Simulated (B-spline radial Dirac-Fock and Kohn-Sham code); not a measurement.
**Auger decay of the N2 hole in Fm³⁺**

System: fermium as Fm³⁺ in the configuration [Rn] 5f11, inside a Watson sphere of charge -3 and radius 2.4 Å (a model of the Madelung potential; inside it an electron's potential energy is raised by 18.0 eV).

Input file task.json (cfg lists n, l and occupation; rrms is the nuclear radius in fm):

```json
{"items": [{
  "Z": 100,
  "q": 3,
  "cfg": [[1, 0, 2], [2, 0, 2], [2, 1, 6], [3, 0, 2], [3, 1, 6], [3, 2, 10], [4, 0, 2], [4, 1, 6], [4, 2, 10], [4, 3, 14], [5, 0, 2], [5, 1, 6], [5, 2, 10], [5, 3, 11], [6, 0, 2], [6, 1, 6]],
  "A": 257,
  "rrms": 5.8852,
  "watson": [-3, 2.4],
  "do": ["binding", "quiet", "decay"],
  "holes": ["K", "L1", "L2", "L3", "M1", "M2", "M3", "M4", "M5", "N1", "N2", "N3", "N4", "N5", "N6", "N7"]
}]}
```

Launch: `python xray_run.py task.json out`

The computed values come from a radial finite-basis atomic code: independent-particle rates on relativistic LDA orbitals of the hole state (multipoles up to L = 3, Coulomb Auger matrix elements, transition energies from Dirac-Fock). Kinetic energies are configuration averages from the vacuum level; the two-hole energies are estimated from single-hole states.

```tsv
transition	kinetic energy (eV)	width (meV)	share (%)
N2-N4N6	–	503	4.1
N2-N4N7	–	1720	14.1
N2-N3O3	53.54	340	2.8
N2-N5N6	–	1010	8.3
N2-N5N7	–	284	2.3
N2-N3O4	178.7	224	1.8
N2-N4O1	183.8	737	6.1
N2-N3O5	193.7	313	2.6
N2-N4O2	268.5	615	5.1
N2-N5O2	334.6	504	4.1
N2-N4O3	365.7	645	5.3
N2-N4O4	492.2	336	2.8
N2-N4O5	506.3	455	3.7
N2-N6O2	–	430	3.5
N2-N7O2	–	649	5.3
N2-N7O4	–	308	2.5
```

A dash stands for an energy that rests on an unreliable hole state.

Coster-Kronig rates are the weakest part of this model and often come out 1.5 to 2.5 times too large. Super-Coster-Kronig decay this fast strains the one-particle picture, and such widths tend to come out too large. The listed channels hold 75 % of the non-radiative rate. Summed by principal shells, of 12.1 eV in all: NNO 57.7 %, NNN 31.0 %, NNP 5.9 %, NOO 4.6 %, NOP 0.7 %.
